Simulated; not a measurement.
All-electron atom: Pa I in [Rn] 5f2 6d1 7s2.

Calculated with a radial shooting solver on a logarithmic mesh with Libxc functionals: scalar-relativistic Kohn-Sham, BLYP, spin-polarised, spherical densities, finite nucleus; open shells are filled with parallel spins first (spin-orbit coupling, left out, can overturn this in heavy ions); Fermi nuclear charge, rms radius 5.6995 fm.

Energy parts (hartree):
total: -27191.8491
kinetic: 31797.7549
electron-nucleus: -68671.3149
Hartree: 10145.4188
exchange-correlation: -463.7079

Orbitals (lengths in bohr, moments of r in powers of bohr; <r^-3> diverges for s and p1/2; r(max) is where P^2 peaks):
orbital,occ.,eigenvalue (hartree),<r^-3>,<r^2>,r(max),<r>
1s down,1,-4148.910,-,0.0002701,0.008290,0.01388
1s up,1,-4148.910,-,0.0002701,0.008290,0.01388
2s up,1,-772.5895,-,0.004041,0.04913,0.05827
2s down,1,-772.5890,-,0.004041,0.04913,0.05827
2p up,3,-644.7096,45350,0.003591,0.04184,0.05412
2p down,3,-644.7092,45350,0.003591,0.04184,0.05412
3s up,1,-194.3036,-,0.02588,0.1390,0.1503
3s down,1,-194.2980,-,0.02588,0.1390,0.1503
3p up,3,-158.6822,10950,0.02762,0.1414,0.1543
3p down,3,-158.6764,10950,0.02762,0.1414,0.1543
3d up,5,-127.1367,1229,0.02299,0.1155,0.1402
3d down,5,-127.1320,1230,0.02298,0.1155,0.1402
4s up,1,-49.11321,-,0.1199,0.3097,0.3260
4s down,1,-49.10913,-,0.1199,0.3097,0.3260
4p up,3,-37.46479,2861,0.1396,0.3304,0.3506
4p down,3,-37.46135,2861,0.1396,0.3304,0.3506
4d up,5,-25.52743,291.9,0.1527,0.3337,0.3643
4d down,5,-25.52369,291.9,0.1527,0.3337,0.3643
4f up,7,-12.80853,64.74,0.1539,0.2907,0.3623
4f down,7,-12.80280,64.74,0.1539,0.2907,0.3622
5s up,1,-10.80800,-,0.5203,0.6464,0.6824
5s down,1,-10.78799,-,0.5195,0.6461,0.6818
5p up,3,-7.23391,664.4,0.6624,0.7180,0.7684
5p down,3,-7.20722,666.7,0.6609,0.7175,0.7675
5d up,5,-3.42267,54.55,0.9356,0.8157,0.9076
5d down,5,-3.38823,54.83,0.9327,0.8146,0.9061
6s up,1,-1.68457,-,2.543,1.383,1.509
6s down,1,-1.64110,-,2.549,1.383,1.510
6p up,3,-0.83008,106.4,3.907,1.652,1.863
6p down,3,-0.79008,105.3,3.943,1.653,1.870
7s up,1,-0.15322,-,18.98,3.509,4.096
7s down,1,-0.13772,-,20.28,3.586,4.228
5f up,2,-0.09288,4.628,3.326,1.115,1.608
6d up,1,-0.08993,3.539,12.90,2.464,3.283
6d down,0,-0.06631,3.120,14.93,2.521,3.501
5f down,0,-0.05267,4.564,3.603,1.112,1.650

The highest occupied level is 6d up at -2.447 eV. For comparison, the ionisation energy in NIST's Atomic Spectra Database is 5.9 eV (semi-empirical). In exact Kohn-Sham theory the highest level is minus the ionisation energy, but local and semilocal functionals leave it too shallow, through self-interaction and a potential that decays too fast; potentials with the right tail come closer. The density falls to 0.001 e/bohr^3 at r = 5.41 bohr. The electron density at the nucleus is 6.301e+06 e/bohr^3 (large components only). The spin density at the nucleus is 0.09 e/bohr^3 (1s 0.03, 2s -0.60, 3s -3.13, 4s 3.29, 5s -15.23, 6s 3.28, 7s 12.44). Summed over all electrons, <r^2> = 107.0 bohr^2, which gives a Langevin (diamagnetic) susceptibility term of -84.8 x 10^-6 cm^3/mol.

Timing: the calculation behind this took 0.27 s on one thread (processor not recorded).
